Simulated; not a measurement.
The numbers below are computed, except where a source is named.
Ionisation ladder of vanadium, from V I to V X. Each ion is in the ground configuration listed by NIST, and IE = E(next ion) - E(this ion). Level of theory: scalar-relativistic Kohn-Sham, PBEsol, spin-polarised, spherical densities, point nucleus; open shells are filled with parallel spins first (a radial shooting solver on a logarithmic mesh with Libxc functionals).

V I: configuration [Ar] 3d3 4s2; E (hartree) -948.05197; IE, Delta-SCF (eV) 5.897; -e(HOMO) (eV) 4.282; HOMO 4s down; <r> HOMO (bohr) 3.48; IE, NIST (eV) 6.746; kind exp.; error (eV) -0.850
V II: configuration [Ar] 3d4; E (hartree) -947.83528; IE, Delta-SCF (eV) 15.791; -e(HOMO) (eV) 9.848; HOMO 3d up; <r> HOMO (bohr) 1.51; IE, NIST (eV) 14.63; kind exp.; error (eV) +1.157
V III: configuration [Ar] 3d3; E (hartree) -947.25497; IE, Delta-SCF (eV) 29.855; -e(HOMO) (eV) 22.318; HOMO 3d up; <r> HOMO (bohr) 1.30; IE, NIST (eV) 29.311; kind exp.; error (eV) +0.544
V IV: configuration [Ar] 3d2; E (hartree) -946.15781; IE, Delta-SCF (eV) 46.599; -e(HOMO) (eV) 37.833; HOMO 3d up; <r> HOMO (bohr) 1.17; IE, NIST (eV) 46.709; kind exp.; error (eV) -0.110
V V: configuration [Ar] 3d1; E (hartree) -944.44533; IE, Delta-SCF (eV) 65.496; -e(HOMO) (eV) 55.721; HOMO 3d up; <r> HOMO (bohr) 1.08; IE, NIST (eV) 65.282; kind exp.; error (eV) +0.215
V VI: configuration [Ar]; E (hartree) -942.03838; IE, Delta-SCF (eV) 128.23; -e(HOMO) (eV) 117.31; HOMO 3p; <r> HOMO (bohr) 0.943; IE, NIST (eV) 128.13; kind exp.; error (eV) +0.1
V VII: configuration [Ne] 3s2 3p5; E (hartree) -937.32586; IE, Delta-SCF (eV) 150.53; -e(HOMO) (eV) 139.31; HOMO 3p down; <r> HOMO (bohr) 0.918; IE, NIST (eV) 150.7; kind semi-emp.; error (eV) -0.2
V VIII: configuration [Ne] 3s2 3p4; E (hartree) -931.79411; IE, Delta-SCF (eV) 173.15; -e(HOMO) (eV) 161.84; HOMO 3p down; <r> HOMO (bohr) 0.895; IE, NIST (eV) 173.6; kind semi-emp.; error (eV) -0.4
V IX: configuration [Ne] 3s2 3p3; E (hartree) -925.43103; IE, Delta-SCF (eV) 204.32; -e(HOMO) (eV) 191.84; HOMO 3p up; <r> HOMO (bohr) 0.867; IE, NIST (eV) 206.0; kind semi-emp.; error (eV) -1.7
V X: configuration [Ne] 3s2 3p2; E (hartree) -917.92253; IE, Delta-SCF (eV) 229.61; -e(HOMO) (eV) 216.92; HOMO 3p up; <r> HOMO (bohr) 0.847; IE, NIST (eV) 230.5; kind semi-emp.; error (eV) -0.9

Reference values: NIST Atomic Spectra Database (exp. = measured, semi-emp. = semi-empirical, theory = theoretical value adopted there). Errors are taken from the NIST values before rounding. The ionisation energy per charge of the ion left behind rises most, in proportion, at V VI ([Ar]), from 13.099 to 21.372 eV. Against the entries that are not theoretical the mean signed error is -0.4 % and the largest -12.6 %. Open shells are spherical and high-spin; term and fine-structure splittings are not resolved.

Cost: 11 timed runs behind this took 0.07 to 2.3 s of wall time each (median 0.09 s), on one thread (processor not recorded).
